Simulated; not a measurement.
Minus the highest occupied eigenvalue as an estimate of the ionisation energy, Rn to Rn19+. The LB94 potential has the -1/r tail that LDA and GGA lack but no energy functional. All-electron calculation, scalar-relativistic Kohn-Sham, LB94 model potential, spin-polarised, spherical densities, finite nucleus; open shells are filled with parallel spins first (spin-orbit coupling, left out, can overturn this in heavy ions); Fermi nuclear charge, rms radius 5.6915 fm. Program: a radial shooting solver on a logarithmic mesh with Libxc functionals.

species           configuration     HOMO  -e(HOMO) (eV)  <r> (bohr)  IE, NIST (eV)       kind
Rn                         [Rn]       6p         12.312        2.44         10.749       exp.
Rn+                    [Hg] 6p5  6p down         21.093        2.31           19.0     theory
Rn2+                   [Hg] 6p4  6p down         30.755        2.20             29  semi-emp.
Rn3+                   [Hg] 6p3    6p up         41.255        2.15             37     theory
Rn4+                   [Hg] 6p2    6p up         51.980        2.07             53     theory
Rn5+                   [Hg] 6p1    6p up         63.324        2.00             64     theory
Rn6+                       [Hg]       6s         95.099        1.66             88     theory
Rn7+         [Xe] 4f14 5d10 6s1    6s up         109.29        1.63            102     theory
Rn8+             [Xe] 4f14 5d10       5d         157.78        1.04            154     theory
Rn9+              [Xe] 4f14 5d9  5d down         178.67        1.02            174     theory
Rn10+             [Xe] 4f14 5d8  5d down         200.19        1.00            195     theory
Rn11+             [Xe] 4f14 5d7  5d down         222.32       0.987            218     theory
Rn12+             [Xe] 4f14 5d6  5d down         245.09       0.971            240     theory
Rn13+             [Xe] 4f14 5d5    5d up         270.14       0.961            264     theory
Rn14+             [Xe] 4f14 5d4    5d up         293.79       0.947            293     theory
Rn15+             [Xe] 4f14 5d3    5d up         317.96       0.933            317     theory
Rn16+             [Xe] 4f14 5d2    5d up         342.65       0.919            342     theory
Rn17+             [Xe] 4f14 5d1    5d up         367.89       0.906            367     theory
Rn18+                 [Xe] 4f14       5p         489.74       0.800            488     theory
Rn19+    [Kr] 4d10 4f14 5s2 5p5  5p down         518.53       0.792            520     theory

Reference values: NIST Atomic Spectra Database (exp. = measured, semi-emp. = semi-empirical, theory = theoretical value adopted there). Open shells are spherical and high-spin; term and fine-structure splittings are not resolved. Spin-orbit splitting is averaged out at the scalar-relativistic level.

Timing: 20 timed runs behind this needed 0.41 to 8.1 s of wall time each (median 0.45 s), on one thread (processor not recorded).
